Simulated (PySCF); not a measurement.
**Finite-field polarisability of Hg+ (mercury, charge +1)**

[Xe] 4f14 5d10 6s1, 2S determinant. Computed with PySCF 2.14 in def2-TZVPPD with the def2 core potential (60 electrons) (6s6p3d2f1g, 62 functions), with a scalar-relativistic core potential. Frozen: 5s2 5p6. Energy changes in a uniform field (μhartree):

```csv
axis,F (au),HF,MP2,CCSD,CCSD(T)
x,0.0029,-97.509,-71.096,-81.841,-80.678
x,0.0058,-389.997,-284.510,-327.380,-322.734
```

Q: Derive α along x at CCSD(T) from the two fields.

A: With ΔE = −αF²/2 − γF⁴/24, α = −(16 ΔE(F) − ΔE(2F))/(6F²) = 19.19 bohr³.

Q: And the mean polarisability at each level?

A: HF 23.19, MP2 16.91, CCSD 19.46, CCSD(T) 19.19 bohr³.
